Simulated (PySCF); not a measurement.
Here is a job for PySCF.
```python
from pyscf import gto, scf, dft

mol = gto.Mole()
mol.atom = '''
    F     1.332635   -1.345087   -0.099566
    C     0.893425   -0.103234   -0.222958
    F     1.694971    0.761642    0.376912
    C    -0.594255    0.119169   -0.075004
    F    -1.032315   -0.089740    1.181801
    F    -0.918852    1.369233   -0.395500
    F    -1.275887   -0.706672   -0.865007
'''
mol.basis = 'sto-3g'
mol.charge = 0
mol.spin = 1
mol.verbose = 4
mol.build()

mf = dft.UKS(mol)
mf.xc = 'tpss'
mf.kernel()
```

Problem. What does this run give for the nuclear repulsion energy, number of basis functions, Mulliken (on the basis functions themselves) charges in atom order, dipole moment?

Solution. 
```yaml
nuclear_repulsion_energy: 343.0512 Eh
number_of_basis_functions: 35
Mulliken (on the basis functions themselves) charges in atom order: F1 -0.05, C2 0.10, F3 -0.05, C4 0.28, F5 -0.10, F6 -0.09, F7 -0.09
dipole_moment: 0.44 D
```

These values belong to the state on which the SCF converged, which isn't shown to be the lowest.
